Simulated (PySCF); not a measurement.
Finite-field polarisability of Br⁻ (bromine, charge -1)

[Kr], closed-shell 1S. Computed with PySCF 2.14 in aug-cc-pVTZ-PP with ECP10MDF, with scalar relativity through the core potential. Frozen: 3s2 3p6 3d10. Energy changes in a uniform field (μhartree):

| axis | F (au) | HF | MP2 | CCSD | CCSD(T) |
| --- | --- | --- | --- | --- | --- |
| x | 0.0023 | -99.959 | -108.832 | -108.068 | -110.403 |
| x | 0.0046 | -400.045 | -435.594 | -432.541 | -441.903 |

(1) Derive α along x at CCSD(T) from the two fields.

(2) And the mean polarisability at each level?

The polarisability of an anion needs two sets of diffuse s and p functions; this basis lacks them, so these values show the method and not the converged property.

## Answers

(1) With ΔE = −αF²/2 − γF⁴/24, α = −(16 ΔE(F) − ΔE(2F))/(6F²) = 41.73 bohr³.

(2) HF 37.79, MP2 41.14, CCSD 40.85, CCSD(T) 41.73 bohr³.
